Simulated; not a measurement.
C3H6Si, SMILES `C=C[C][SiH3]` (charge 0, multiplicity 3).

Cartesian coordinates (Å):
SMILES: C=C[C][SiH3]
```xyz
10

C     -1.9397    -0.5116     0.1846
C     -1.1453     0.3595    -0.5297
C      0.2080     0.4695    -0.4177
Si     1.8970     0.1607     0.1477
H     -3.0115    -0.5362     0.0347
H     -1.5108    -1.1911     0.9110
H     -1.6444     1.0172    -1.2460
H      1.9472    -0.9556     1.1360
H      2.7564    -0.1972    -1.0111
H      2.4430     1.3849     0.7904
```
Charge 0, spin multiplicity 3.

### Question
Give the CASSCF energy and the corrected energy for the program with frozen-core SC-NEVPT2@CASSCF(2e,2o)/cc-pVTZ // PBE0-D3(BJ)/def2-TZVP.

### Answer

The CASSCF energy is -405.9648 Ha. It equals the ROHF energy, since a triplet in a (2e,2o) space is a single configuration with both active orbitals singly occupied. The corrected energy is -406.5398 Ha.
